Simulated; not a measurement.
Reactions of C2H6GeSe, SMILES `[CH3][GeH2][CH]=[Se]`.

Calculated with an electronic-structure code (gas phase, PBE0-D4/def2-TZVP geometries, no zero-point term in ΔE). CCSD(T)/CBS adds triple-zeta CCSD(T) − MP2 to the extrapolated MP2 energy (def2 sets, frozen cores). This one scheme is used for every species. Functionals use def2-TZVPP. Triplets are unrestricted, without spin–orbit coupling. For Ge, Se outer-core shells are correlated without core-valence functions, which leaves a few kJ/mol of doubt a bond. Scalar relativity is left out up to krypton. Each species was taken in one conformer, which may not be the lowest.

```tsv
reaction	PBE-D4 (eV)	r2SCAN-D4 (eV)	ωB97M-V (eV)	CCSD/CBS(def2) (eV)	CCSD(T)/CBS(def2) (eV)
`[CH3][GeH2][CH]=[Se]` + `C=N` → `C=[N][GeH2][CH3]` + `C=[Se]`	-0.04	-0.07	-0.08	-0.06	-0.05
`[CH3][GeH2][CH]=[Se]` + H₂S → `SC=[Se]` + `[CH3][GeH3]`	-0.22	-0.21	-0.03	0.07	0.04
`[CH3][GeH2][CH]=[Se]` + `C[SiH2]O` → `C[SiH2][O][GeH2][CH3]` + `C=[Se]`	-0.41	-0.49	-0.52	-0.52	-0.49
`[CH3][GeH2][CH]=[Se]` → `[GeH3][CH]=[Se]` + `[CH2]` (triplet)	4.93	4.65	4.91	4.78	4.91
`[CH3][GeH2][CH]=[Se]` + H–F → `[CH3][GeH2][F]` + `C=[Se]`	-0.65	-0.75	-0.76	-0.68	-0.63
```

Largest T1 diagnostic: 0.017, for `SC=[Se]`.

Wall times of runs on species here: PBE0-D4/def2-TZVP vibrational analysis (10 runs), 1.2 s to 2.3 min each. They ran on 2 to 4 threads of AMD EPYC 7R13 or Arm Neoverse V1 (where recorded). Some shared hosts; development build.
